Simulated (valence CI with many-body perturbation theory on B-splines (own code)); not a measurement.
Values are calculated unless marked as measured or tabulated.
# A CI+MBPT run for Rn⁶³⁺

Method: configuration interaction combined with many-body perturbation theory (CI+MBPT): five valence electrons over a frozen Dirac-Fock core [Ar], a basis of 6 s, 6 p, 5 d, 5 f, 1 g functions for each j, with the one-electron correlation potential Σ1 (screened to all orders), the two-electron term Σ2, the three-electron term Σ3, Breit, model QED; selected single and double excitations, second order for the rest, scaled by the run's own slope (own B-spline code, finite nucleus).

Command, and the settings that its task file holds:

```sh
python run_cv.py task.json out
```

```
atom Rn  Z=86  mass_number=222  rms_radius_fm=5.6915
core [Ar]
valence 3d5
avg = 1
basis = S
breit = 1
cap = 10000
capref = 1200
cscale = 1
de = 0.0
dress = 0
eps = 2e-08
extrap = 1
h = 0.27
hh = 1
l2 = 3
lcore = 6
maxit = 60
n2 = 5
natural = 1
nlev = 20
nno = [3, 3, 3, 3, 1]
nroot = 26
nsp = [3, 3, 2, 2, 0]
pt2 = 1
qed = 1
rpa = 1
s1 = 1
s2 = 3
s3 = 1
screen = 1
tol = 2e-05
whole = 1
```

It took 17 s on 1 thread of Intel(R) Xeon(R) 6975P-C (Granite Rapids), with other jobs on the host.

Log. The first blocks belong to the next ion, which gives the ionisation energy. Fields: 2J, parity (1 odd), roots, reference size, generating configurations, candidates as configurations/state functions, variational space P, stored matrix elements, Davidson steps; e2 is the range of second-order energies in hartree. The first line gives the box (bohr), its intervals, the orbitals and the steps of their self-consistent field. Window is the range of levels sought, series limit the energy at which the first omitted orbital would enter, core excitation an estimate of the first excitation out of the core, left out the lowest levels not solved, and shifts from estimates the range by which levels moved from their first estimate, all in cm⁻¹.

```
rmax 1.8 intervals 55 orbitals 40 references ['3d5', '3d4 4s', '3d4 4p'] scf 3 t 0.6
2J=0 par=0 roots 2 ref 17 generators 4 cand 1145/2051 P 567/1000 nnz 0 it 0
2J=0 par=0 roots 2 ref 17 generators 4 cand 591/1068 P 1024/1871 nnz 0 it 4
   second order: generators 7 cand 1626/4023 e2 -0.00001 -0.00001
reference levels 556, estimated 30, window 2469586 1/cm; series limit 37023679, core excitation 3086983
2J=5 par=0 roots 7 ref 81 generators 5 cand 1417/16537 P 271/3602 nnz 3.1e+06 it 4
2J=5 par=0 roots 7 ref 81 generators 5 cand 1346/15510 P 782/10000 nnz 2.3e+07 it 7
   second order: generators 5 cand 835/9112 e2 -0.00121 -0.00067
2J=7 par=0 roots 6 ref 72 generators 3 cand 1404/16819 P 214/3587 nnz 3.4e+06 it 4
2J=7 par=0 roots 6 ref 72 generators 3 cand 1356/15798 P 653/9997 nnz 2.4e+07 it 5
   second order: generators 3 cand 917/9388 e2 -0.00211 -0.00111
2J=11 par=0 roots 3 ref 35 generators 3 cand 1174/10528 P 294/3530 nnz 3.1e+06 it 4
2J=11 par=0 roots 3 ref 35 generators 3 cand 1106/9531 P 953/9999 nnz 2.3e+07 it 5
   second order: generators 3 cand 447/3062 e2 -0.00021 -0.00013
2J=3 par=0 roots 5 ref 67 generators 3 cand 1400/12859 P 294/3590 nnz 3.3e+06 it 4
2J=3 par=0 roots 5 ref 67 generators 3 cand 1327/11834 P 928/9990 nnz 2.2e+07 it 5
   second order: generators 3 cand 693/5434 e2 -0.00047 -0.00028
2J=9 par=0 roots 4 ref 56 generators 3 cand 1334/14479 P 242/3546 nnz 3.4e+06 it 4
2J=9 par=0 roots 4 ref 56 generators 3 cand 1270/13470 P 768/9992 nnz 2.4e+07 it 5
   second order: generators 3 cand 744/7024 e2 -0.00067 -0.00051
2J=1 par=0 roots 3 ref 39 generators 3 cand 1210/6099 P 514/3543 nnz 3.2e+06 it 4
2J=1 par=0 roots 3 ref 39 generators 3 cand 1045/5095 P 1401/8244 nnz 1.4e+07 it 5
   second order: generators 3 cand 158/394 e2 -0.00000 -0.00000
2J=13 par=0 roots 1 ref 18 generators 1 cand 877/6197 P 370/3499 nnz 3.7e+06 it 4
2J=13 par=0 roots 1 ref 18 generators 1 cand 746/5198 P 948/7789 nnz 1.5e+07 it 5
   second order: generators 1 cand 168/908 e2 -0.00001 -0.00001
left out: unestimated 3576931, estimated 3468466, shifts from estimates -147 to 314
operators 0.8
```

The Davidson iterations converged. The settings are bad on purpose, so the numbers may not be properties of the ion.

The last digits are not significant, and no measured levels were compared; by estimate large intervals hold to a few tenths of a per cent, small ones and those within an open d or f shell to about a per cent. Among the levels kept, up to 380 cm⁻¹ of a level comes from second order outside the variational space, and about a tenth of that is noise between levels of different J, which matters for small intervals. The list stops below the first excitations out of the core. Only levels of the ground parity were solved; by the run's estimate the other parity begins above the list, which can be wrong where configurations are misplaced.

* Valence energy: -1366.483 hartree
* Ionisation energy: 6986.8 eV (NIST: 6964 ± 19 eV (theoretical))
* Reference configurations for the orbitals: 3d5, 3d4 4s, 3d4 4p
* Radial orbitals: 40
* Box radius: 1.791 bohr
* Largest variational space: 10000
* Lowest levels: (3d3/2^4 3d5/2) J=5/2 0, (3d3/2^3 3d5/2^2) J=5/2 [a] 1062600, (3d3/2^3 3d5/2^2) J=7/2 [a] 1165500, (3d3/2^3 3d5/2^2) J=11/2 1178300, (3d3/2^3 3d5/2^2) J=3/2 [a] 1185100, (3d3/2^3 3d5/2^2) J=9/2 1233700, (3d3/2^3 3d5/2^2) J=5/2 [b] 1268700, (3d3/2^3 3d5/2^2) J=7/2 [b] 1309600, (3d3/2^3 3d5/2^2) J=1/2 1315800, (3d3/2^3 3d5/2^2) J=3/2 [b] 1490600, (3d3/2^2 3d5/2^3) J=5/2 [a] 2214400, (3d3/2^2 3d5/2^3) J=7/2 [a] 2298600, (3d3/2^2 3d5/2^3) J=11/2 2303200, (3d3/2^2 3d5/2^3) J=9/2 [a] 2319300 cm⁻¹

Levels are named by their leading jj configuration (3d3/2^4 stands for four electrons in 3d with j = 3/2), which in mixed levels can hold well under half, so a name can repeat and another be missing. Letters in brackets count levels of one name in rising energy.
